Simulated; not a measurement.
A relaxation, step by step

C₄H₁₁AlO, singlet, PBE-D4/def2-SVP. Settings:

```yaml
hamiltonian: {xc: pbe, dispersion: d4}
relax: {f_tol: 0.01, max_steps: 60, escape_saddle: false}
```

Start, the saddle point found with PBE0-D4 in triple zeta (not stationary at another level):

```
atom    x (Å)    y (Å)    z (Å)
 Al1   0.4575   0.9254   0.5162
  C2   0.5137  -0.6858  -0.8772
  C3  -0.5374  -1.7425  -0.6636
  C4   0.2643   0.4502  -1.6600
  H5  -0.0968   1.8288  -0.7817
  C6  -0.9691   0.5967   1.8109
  O7   2.0418   1.4834   0.8644
  H8   1.5552  -0.9896  -0.8003
  H9  -0.4139  -2.2601   0.2904
 H10  -0.5097  -2.5027  -1.4526
 H11  -1.5409  -1.3093  -0.6650
 H12   1.0842   0.9704  -2.1425
 H13  -0.6982   0.5823  -2.1437
 H14  -0.8271  -0.3505   2.3381
 H15  -0.9989   1.3932   2.5595
 H16  -1.9470   0.5633   1.3235
 H17   2.6224   1.0469   1.4836
```

| step | energy less the last (meV) | largest force component (eV/Å) |
| --- | --- | --- |
| 1 | 652.7 | 0.571 |
| 2 | 588.8 | 0.251 |
| 3 | 580.9 | 0.098 |
| 4 | 572.7 | 0.389 |
| 5 | 554.2 | 0.401 |
| 6 | 469.2 | 1.132 |
| 7 | 318.2 | 1.360 |
| 8 | 130.6 | 0.728 |
| 9 | 52.4 | 0.524 |
| 10 (rejected trial) | 83.8 | 1.016 |
| 11 | 17.1 | 0.228 |
| 12 | 12.9 | 0.111 |
| 13 | 9.4 | 0.061 |
| 14 | 7.2 | 0.118 |
| 15 | 5.8 | 0.090 |
| 16 | 4.4 | 0.083 |
| 17 | 3.3 | 0.084 |
| 18 | 2.4 | 0.082 |
| 19 | 1.5 | 0.070 |
| 20 | 1.0 | 0.084 |
| 21 | 0.4 | 0.083 |
| 22 | 0.2 | 0.038 |
| 23 | 0.1 | 0.014 |
| 24 | 0.0 | 0.008 |
| 25 | 0.0 | 0.003 |

Step 19, positions (Å) and forces (eV/Å):

```tsv
atom	x	y	z	Fx	Fy	Fz
Al1	0.335	1.422	0.461	0.013	0.010	-0.011
C2	0.418	-0.844	-0.963	0.013	0.013	0.020
C3	-0.715	-1.796	-0.738	-0.034	0.024	0.039
C4	0.388	0.254	-1.763	0.003	-0.006	-0.014
H5	-0.284	2.602	-0.435	0.003	-0.006	0.011
C6	-0.786	0.516	1.816	-0.014	-0.004	0.007
O7	2.068	1.533	0.644	-0.007	-0.029	0.039
H8	1.375	-1.081	-0.456	-0.056	0.007	-0.038
H9	-0.916	-1.937	0.346	0.015	0.007	-0.070
H10	-0.448	-2.797	-1.141	-0.007	0.009	-0.001
H11	-1.649	-1.458	-1.232	0.057	-0.018	0.027
H12	1.299	0.851	-1.940	-0.040	-0.020	0.010
H13	-0.523	0.543	-2.317	0.053	-0.019	0.031
H14	-0.332	-0.397	2.258	-0.007	0.011	-0.008
H15	-0.975	1.220	2.656	0.005	-0.010	-0.010
H16	-1.783	0.240	1.409	0.027	0.005	0.009
H17	2.529	1.128	1.396	-0.026	0.026	-0.040
```

Last step (25):

Al1  (0.310, 1.424, 0.447)
C2  (0.406, -0.861, -0.939)
C3  (-0.760, -1.780, -0.762)
C4  (0.443, 0.228, -1.750)
H5  (-0.370, 2.564, -0.456)
C6  (-0.748, 0.491, 1.833)
O7  (2.038, 1.607, 0.612)
H8  (1.331, -1.122, -0.391)
H9  (-0.999, -1.929, 0.311)
H10  (-0.512, -2.783, -1.171)
H11  (-1.666, -1.409, -1.280)
H12  (1.374, 0.801, -1.885)
H13  (-0.431, 0.532, -2.349)
H14  (-0.267, -0.422, 2.244)
H15  (-0.910, 1.182, 2.690)
H16  (-1.757, 0.209, 1.464)
H17  (2.519, 1.268, 1.382)
(Å)

The run took 67 s on 2 CPU threads of an AMD EPYC 7R13 (shared host), with 0.73 GiB of host memory at its peak.
